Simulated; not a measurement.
Problem. No93+, 9 electrons, occupied as [He] 2s2 2p5 (the NIST ground configuration). Method: scalar-relativistic Kohn-Sham, LB94 model potential, spin-polarised, spherical densities, finite nucleus; open shells are filled with parallel spins first (spin-orbit coupling, left out, can overturn this in heavy ions); Fermi nuclear charge, rms radius 5.9 fm (estimated from 0.836 A^(1/3) + 0.57 fm); computed with a radial shooting solver on a logarithmic mesh with Libxc functionals. Some entries of the table are withheld. Estimate them.

| orbital | occ. | eigenvalue (Ry) | r(max) (bohr) |
|---|---|---|---|
| 1s down | 1 | -11870.21 | 0.006621 |
| 1s up | 1 | -11869.99 | 0.006621 |
| 2s up | 1 | (1) | (2) |
| 2s down | 1 | (3) | (4) |
| 2p up | 3 | -2481.446 | 0.03561 |
| 2p down | 2 | -2479.024 | 0.03561 |

Solution. 
(1) 2s up eigenvalue (Ry): -2918.541
(2) 2s up r(max) (bohr): 0.04047
(3) 2s down eigenvalue (Ry): -2916.115
(4) 2s down r(max) (bohr): 0.04047

Timing: the run behind this took 0.09 s on one thread (processor not recorded).
